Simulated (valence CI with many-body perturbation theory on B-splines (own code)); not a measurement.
## Mt⁴⁴⁺: magnetic and hyperfine properties of the levels

Computed by valence CI with perturbative core correlation (CI+MBPT): five valence electrons over a frozen Dirac-Fock core [Kr] 4d10 4f14, a basis of 9 s, 9 p, 8 d, 6 f, 3 g, 1 h functions for each j, with the one-electron correlation potential Σ1, the two-electron term Σ2, the three-electron term Σ3, Breit, model QED; selected CI, second order for the rest (own B-spline code, finite nucleus).

No measured spectrum was set against this ion. As an estimate, large intervals hold to a few tenths of a per cent, small ones and those within an open d or f shell to about a per cent. The list stops below the first excitations out of the core. The start configuration was taken from a lighter ion of the sequence.

A/g_I is the dipole constant over the nuclear g factor μ/I (μ in nuclear magnetons, uniformly magnetised nucleus), B/Q the quadrupole constant per barn. Both hold the static response of the core; the bare values leave it out. Large factors of s and p1/2 electrons are usually good to 5 to 10 %; those of open d and f shells near neutrality can be off by tens of per cent, and small factors of p3/2, d and f electrons come from cancelling terms and can be off by a factor of two or in sign, in half-filled shells by more. B is blank for J = 1/2, where it vanishes, and for nearly pure S terms. Energies count from the lowest level.

Levels are named by their leading jj configuration (3d3/2^4 stands for four electrons in 3d with j = 3/2), which in mixed levels can hold well under half, so a name can repeat and another be missing.

```csv
Level,E (cm⁻¹),g,A/g_I (MHz),A/g_I bare,B/Q (MHz/b),B/Q bare
(5s^2 5p1/2^2 5p3/2) J=3/2,0,1.340,68300,63100,168000,161000
(5s^2 5p1/2^2 5d3/2) J=3/2,1288200,0.789,37100,35000,31500,28600
(5s^2 5p1/2^2 5d5/2) J=5/2,1641300,1.200,12800,12100,20600,17700
(5s^2 5p1/2 5p3/2^2) J=3/2,1750000,1.463,-309000,-302000,11100,10700
(5s^2 5p1/2 5p3/2^2) J=5/2,1784000,1.195,447000,430000,270,309
(5s^2 5p1/2 5p3/2^2) J=1/2,1831200,0.659,1960000,1900000,,
(5s 5p1/2^2 5p3/2^2) J=5/2,2603800,1.468,1010000,969000,30500,29400
(5s 5p1/2^2 5p3/2^2) J=1/2,2705400,2.034,4720000,4560000,,
(5s 5p1/2^2 5p3/2^2) J=3/2,2712500,1.187,-848000,-823000,-22200,-21500
```

Run time: the run behind this took 2 min of wall time on one thread of Arm Neoverse V2. The host was shared with other jobs.
